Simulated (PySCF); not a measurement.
## Correlation energy of Bi²⁺ (bismuth, charge +2)

[Xe] 4f14 5d10 6s2 6p1, 2P determinant. Computed with PySCF 2.14 in aug-cc-pV5Z-PP with ECP60MDF, with scalar relativity through the core potential. Frozen: 5s2 5p6 5d10; 3 electrons correlated.

```tsv
level	correlation energy (mhartree)
CCSD	-39.19
(T)	-0.44
CCSD(T)	-39.63
```

Diagnostics: T1 = 0.0063, D1 = 0.0141, largest double amplitude 0.072.

Spin-orbit coupling, absent here, splits the open shell strongly.

Cost of the coupled-cluster step: 53 s of wall time on 2 threads of Neoverse-V2 (shared host), for 3 correlated electrons.
